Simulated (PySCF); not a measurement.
Tc(CO)3(PF3)2, C3F6O3P2Tc (doublet state).
Structure used (PBE0-D3(BJ)/def2-SVP), in Å, numbered top down from 1:
```
atom  x, y, z in Å
Tc1   -0.0017   -0.0040   -0.1345
C2    -0.0097   -0.0233    1.7732
O3    -0.0146   -0.0346    2.9192
P4     2.2685   -0.1665   -0.3443
F5     3.1742    0.9098    0.3815
F6     2.9722   -0.0988   -1.7633
F7     2.9893   -1.4749    0.1794
C8     0.1402    1.9672   -0.2779
O9     0.2207    3.1049   -0.3432
P10   -2.2695    0.1641   -0.3605
F11   -3.1828   -0.9089    0.3615
F12   -2.9633    0.0938   -1.7842
F13   -2.9911    1.4749    0.1552
C14   -0.1428   -1.9717   -0.3159
O15   -0.2223   -3.1080   -0.4021
```

Level of theory: PBE0-D3(BJ)/def2-SVP geometry optimisation, gas phase, def2 core potentials past Kr (PySCF 2.14.0).

Task: Which atoms are bound to Tc1, and at what distances?

Result: 5 atoms: C2 1.908 Å, C14 1.981 Å, C8 1.982 Å, P10 2.285 Å, P4 2.286 Å. The nearest atom not counted as bound is O3, at 3.05 Å.

Task: List the angles at Tc1.

Result: 
```tsv
angle	degrees	distance of the outer atoms (Å)
C8–Tc1–C14	170.6	3.95
P4–Tc1–P10	169.1	4.55
C2–Tc1–P10	95.5	3.11
C2–Tc1–P4	95.5	3.11
C2–Tc1–C8	94.7	2.86
C2–Tc1–C14	94.7	2.86
P10–Tc1–C14	89.6	3.01
P4–Tc1–C8	89.6	3.01
P4–Tc1–C14	89.5	3.01
C8–Tc1–P10	89.5	3.01
```

Task: What is the shape at Tc1?

Result: Square pyramidal: τ5 = (β − α)/60° = 0.03 from the two widest angles, 170.6° and 169.1° (0 for a square pyramid, 1 for a trigonal bipyramid). The Tc–C distances aren't all alike: 1.908 to 1.982 Å.

Task: What are the other bond lengths?

Result: C2–O3 1.146 Å; P4–F5 and 5 like bonds 1.584 Å; C8–O9, C14–O15 1.142 Å.

Task: Give some angles away from the centre.

Result: Tc1–C2–O3 180.0°, Tc1–P4–F5 118.5°, Tc1–P4–F6 121.3°, F5–P4–F6 97.3°, F5–P4–F7 98.6°, Tc1–C8–O9 179.1°.

Task: What are the rotational constants (commonest isotopes, rigid rotor)?

Result: A = 611.7, B = 297.8, C = 266.4 MHz: an asymmetric top.

Charge 0, doublet. ⟨S²⟩ = 0.753 (exact for a doublet: 0.75). No frequency check.

On an Arm Neoverse V1 with one thread, shared host with 32 logical CPUs at a one-minute load of 16, this took 34 min and 1.8 GiB of memory at its peak. This is the geometry optimisation.
